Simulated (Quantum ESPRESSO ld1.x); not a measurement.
W4+, 70 electrons, occupied as [Kr] 4d10 4f14 5s1.5 5p6 5d2 6p0.5 (fractional occupations, a model configuration). Calculated with ld1.x of Quantum ESPRESSO 7.5: Dirac Kohn-Sham, PBE, spin-unpolarised, spherical densities, point nucleus; open shells are shared between the two j in proportion to 2j + 1.

Normalised radial functions P(r) = r R(r) (large component), r in bohr:

```
   r/bohr * 4f7/2, o 6p1/2 (the largest magnitude, 1.27, reaches the edge; | marks zero, & curves that meet)
 0.001981                             &
 0.003151                             &
 0.004971                             &
 0.007907                             *o
  0.01257                             *o
  0.01984                             * o
  0.03155                             * o
  0.04978                             * o
  0.07918                            o| *
   0.1249                          o  |     *
   0.1987                            o|              *
    0.316                             |    o                   *
   0.4985                             |o                         *
   0.7929                     o       |                  *
    1.251                          o  |       *
     1.99                             | *         o
    3.139                             *            o
    4.992                             *  o
     7.94                             &
```

4f7/2: eigenvalue -80.435 eV, 0 radial nodes, <r> = 0.606 bohr, 90 % of the charge inside 1.00 bohr. 6p1/2: eigenvalue -32.217 eV, 4 radial nodes at r = 0.0734, 0.217, 0.528, 1.36 bohr, <r> = 2.74 bohr, 90 % of the charge inside 3.89 bohr.

Run time: the calculation behind this needed 2 s on one thread (processor not recorded).
